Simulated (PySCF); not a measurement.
Mean harmonic wavenumber (cm⁻¹) of eight silicon and germanium compounds: PBE-D3(BJ) beside ωB97X-D3(BJ), computed with PySCF for isolated molecules in the bases named; differences from unrounded values. The eight are the first of their class met in an unordered collection, after screening for sound electronic states; none was chosen by its value. Each level has its own optimised geometry.

```csv
molecule,basis,ωB97X-D3(BJ)
"C₂H₁₀O₂Si₂, SMILES C[C@H](O)[SiH2]O[SiH3]",def2-SVP,1245
"C2H4FNOSi, SMILES [C@@H]([SiH2]O)(F)C#N",def2-SVP,1107
"1-silylprop-2-en-1-one (C₃H₆OSi), SMILES C=CC(=O)[SiH3]",def2-SVP,1259
"C3H6OSi, SMILES O=C1CC[SiH2]1",def2-SVP,1311
"C3H7FSi, SMILES FC1C[SiH2]C1",def2-SVP,1354
"C3H7ClOSi, SMILES C=C(Cl)[Si@@H](C)O",def2-SVP,1251
"C₂H₁₀O₂Si₂, SMILES [SiH3]O[C@H](C)[SiH2]O",def2-SVP,1238
"C₄H₅NSi, SMILES C#C[C@@H]([SiH3])C#N",def2-SVP,1162
```

Q: Estimate the PBE-D3(BJ) values and say how PBE-D3(BJ) differs from ωB97X-D3(BJ) over the set. (The exact figures need the calculation; the answer reports its results.)

A: 
```csv
molecule,PBE-D3(BJ),difference
"C₂H₁₀O₂Si₂, SMILES C[C@H](O)[SiH2]O[SiH3]",1191,-54
"C2H4FNOSi, SMILES [C@@H]([SiH2]O)(F)C#N",1054,-53
"1-silylprop-2-en-1-one (C₃H₆OSi), SMILES C=CC(=O)[SiH3]",1201,-58
"C3H6OSi, SMILES O=C1CC[SiH2]1",1249,-62
"C3H7FSi, SMILES FC1C[SiH2]C1",1296,-58
"C3H7ClOSi, SMILES C=C(Cl)[Si@@H](C)O",1200,-51
"C₂H₁₀O₂Si₂, SMILES [SiH3]O[C@H](C)[SiH2]O",1184,-54
"C₄H₅NSi, SMILES C#C[C@@H]([SiH3])C#N",1104,-58
```
PBE-D3(BJ) lies below ωB97X-D3(BJ) in 8 and above it in 0 of the eight; the mean signed difference is -56 and the largest -62 cm⁻¹.
